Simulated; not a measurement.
Mo(CH)(OH)3 (CH4MoO3) was relaxed with r2SCAN-D4 (def2-SVP) in these states: charge +1 doublet, neutral singlet. The geometries follow in no particular order.

In the def2 sets Mo takes a core potential; there is no spin–orbit coupling.

A:

Cartesian coordinates in Å:
```
Mo -0.171 0.049 -0.154
C 1.011 -0.732 0.972
H 1.722 -1.221 1.652
O -1.093 -1.366 -0.803
H -1.758 -1.815 -1.355
O 0.796 1.011 -1.368
H 1.736 1.225 -1.508
O -1.129 1.257 0.825
H -1.113 1.592 1.739
```

B:

```tsv
atom	x (Å)	y (Å)	z (Å)
Mo1	0.005	-0.357	-0.094
C2	-0.019	1.312	0.345
H3	-0.035	2.373	0.623
O4	-1.706	-1.030	0.321
H5	-2.408	-0.487	0.702
O6	1.367	-1.147	0.942
H7	1.904	-0.652	1.573
O8	0.377	-0.404	-1.941
H9	0.515	0.391	-2.471
```

Problem. Judge from the bond lengths which geometry belongs to which state (an estimate).

Solution. A is the charge +1 doublet (Mo1–C2 1.810 Å, Mo1–O4 1.809 Å, Mo1–O6 1.826 Å); B is the neutral singlet (Mo1–C2 1.726 Å, Mo1–O4 1.885 Å, Mo1–O6 1.885 Å).

The restricted singlet is unstable towards broken spin symmetry in Hartree–Fock (as tested in another run); at r2SCAN-D4/def2-SVP this wasn't settled.

Of two timed runs behind this (r2SCAN-D4/def2-SVP relaxation; inputs of 9 atoms), the shorter took 15 s of wall time and the longer 2.6 min, on 4 threads of Arm Neoverse V2. Launch command: `dft run in.yaml --threads 4 --pin off --events-out ev --progress --plain --max-ram 3916MiB`. The hosts were shared with other jobs. The program was a development build.
